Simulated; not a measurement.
Species: Fm II. Configuration: [Rn] 5f12 7s1 (the NIST ground configuration).

All-electron calculation, non-relativistic Kohn-Sham, PBE, spin-unpolarised, spherical densities, point nucleus; relativity is left out, which matters for an element this heavy. Program: a radial shooting solver on a logarithmic mesh with Libxc functionals.

Energy parts (hartree):
| part | energy |
|---|---|
| total | -31287.4742 |
| kinetic | 31281.6729 |
| electron-nucleus | -74236.7102 |
| Hartree | 12167.3262 |
| exchange-correlation | -499.7630 |

Orbitals (lengths in bohr, moments of r in powers of bohr; <r^-3> diverges for s and p1/2):
orbital,occ.,eigenvalue (hartree),<r^-3>
1s,2,-4389.933,-
2s,2,-774.3574,-
2p,6,-751.3501,36510
3s,2,-200.4486,-
3p,6,-188.9806,8418
3d,10,-167.5514,1547
4s,2,-52.70629,-
4p,6,-47.25080,2265
4d,10,-37.03504,386.7
4f,14,-22.74941,104.4
5s,2,-11.56694,-
5p,6,-9.34133,577.6
5d,10,-5.38790,84.04
6s,2,-1.65769,-
6p,6,-1.06176,79.29
5f,12,-0.73227,12.81
7s,1,-0.28927,-
6d,0,-0.27958,4.411
7p,0,-0.19402,6.872

The highest occupied level is 7s at -7.871 eV. For comparison, the ionisation energy in NIST's Atomic Spectra Database is 12.4 eV (semi-empirical). In exact Kohn-Sham theory the highest level is minus the ionisation energy, but local and semilocal functionals leave it too shallow, through self-interaction and a potential that decays too fast; potentials with the right tail come closer.

Beside tabulated values, note that spin-unpolarised runs miss the spin-polarisation part of the exchange energy of open shells.

The run behind this took 0.17 s of wall time on one thread (processor not recorded).
